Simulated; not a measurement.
Computed with an electronic-structure code on PBE0-D4/def2-TZVP structures; ΔE is electronic, products minus reactants. CBS: MP2 limit from def2 TZ/QZ plus the TZ coupled-cluster correction, frozen cores. Functionals use def2-TZVPP. B3LYP here is the variant with VWN-RPA as its local correlation; programs differ in this. One conformer a species, not always the lowest.

`[OH][Al]([SH])[O][SiH3]` + `CCB(C)O` → `[CH3][Al]([OH])[SH]` + `CCB(O)O[SiH3]`  (redistribution)

`[OH][Al]([SH])[O][SiH3]`:

Cartesian coordinates in Å:
```
O 2.055 0.922 -1.148
Al 0.919 0.854 0.094
S 1.037 2.197 1.798
O -0.316 -0.269 0.008
Si -1.358 -1.449 -0.394
H 2.789 1.533 -1.173
H -0.063 1.665 2.360
H -0.723 -2.779 -0.203
H -1.778 -1.311 -1.814
H -2.564 -1.363 0.472
```

`CCB(C)O`:

```xyz
14

C    -0.959    0.377    1.658
C    -0.830   -0.092    0.215
B     0.620   -0.070   -0.412
C     0.880   -0.423   -1.919
O     1.704    0.277    0.338
H    -0.361   -0.238    2.338
H    -1.989    0.328    2.018
H    -0.631    1.415    1.776
H    -1.210   -1.118    0.117
H    -1.489    0.496   -0.437
H     1.925   -0.663   -2.122
H     0.621    0.446   -2.538
H     0.249   -1.243   -2.272
H     1.471    0.509    1.242
```

`[CH3][Al]([OH])[SH]`:

```xyz
9

C    -0.582    0.996    0.776
Al    0.123   -0.539   -0.172
O    -0.290   -2.101    0.337
S     1.457   -0.363   -1.902
H     0.223    1.608    1.194
H    -1.162    1.641    0.110
H    -1.231    0.684    1.597
H     0.017   -2.905   -0.078
H     1.445    0.980   -1.862
```

`CCB(O)O[SiH3]`:

Z-matrix (Å, degrees):
```
C
C 1 1.523
H 1 1.092 2 111.1
H 1 1.093 2 111.7 3 -120.5
H 1 1.092 2 111.1 3 118.9
B 2 1.572 1 115.8 3 -59.5
H 2 1.099 1 110.2 3 177.8
H 2 1.099 1 110.2 3 63.4
O 6 1.375 2 122.3 1 179.9
O 6 1.360 2 120.0 1 -0.1
Si 9 1.646 6 132.7 2 -0.2
H 10 0.962 6 111.8 2 -180.0
H 11 1.486 9 110.6 6 -60.2
H 11 1.481 9 107.1 6 -179.7
H 11 1.486 9 110.6 6 60.8
```

(1) Is it downhill or uphill in electronic energy at CCSD(T)/CBS, and by how much? (Best estimate.)

(2) What do these levels give: B3LYP, MP2/def2-TZVPP, CCSD/def2-TZVPP, CCSD(T)/def2-TZVPP, SCS-MP2/def2-QZVPP, HF/CBS(def2)? (An estimate is asked.)

Largest T1 diagnostic among the species: 0.012.

## Answers

(1) Computed: Uphill: ΔE = +22.7 kJ/mol.

(2) The calculation gave: B3LYP 21.9, MP2/def2-TZVPP 24.2, CCSD/def2-TZVPP 24.1, CCSD(T)/def2-TZVPP 22.3, SCS-MP2/def2-QZVPP 26.4, HF/CBS(def2) 28.2 kJ/mol.

Wall times of runs on species here (9 to 15 atoms): PBE0-D4/def2-TZVPP single point (4 runs), 3 to 22 s each on 2 to 4 threads, plus one NVIDIA H100 GPU for one of the runs; MP2/def2-QZVPP single point (4 runs), 20 to 31 s each on 2 to 4 threads, plus one NVIDIA H100 GPU for one of the runs; PBE0-D4/def2-TZVP relaxation (4 runs), 34 s to 2.1 min each on 2 to 4 threads, plus one NVIDIA H100 GPU for one of the runs; CCSD(T)/def2-TZVPP single point (4 runs), 70 s to 4.1 min each on 2 to 4 threads, plus one NVIDIA H100 GPU for one of the runs; PBE0-D4/def2-TZVP vibrational analysis (3 runs), 2.4 to 3.1 min each on 2 to 4 threads. They ran on AMD EPYC 7R13 or Arm Neoverse V2 (where recorded). Some hosts and some GPUs were shared, and the program was a development build.
